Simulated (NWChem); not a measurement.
```tsv
	SMILES	formula	geometry optimised at
A	[F][Sc]([F])[Cl]	ScClF2	PBE0/def2-SVP
B	[InH]([Cl])[Br]	InHBrCl	PBE0/def2-SVP
C	[Cl][SnH]([Cl])[OH]	SnH2OCl2	PBE0/def2-SVP
D	I[Se]S	HSeSI	PBE0/def2-SVP
```

Problem. Rank by dipole moment, lowest first, as NWChem gives it at r2SCAN0/def2-SVP; def2 core potentials past Kr. Flexible species stand in one conformer each, which need not be the lowest.

Solution. A (0.70 D), C (1.01 D), D (1.43 D), B (2.54 D)
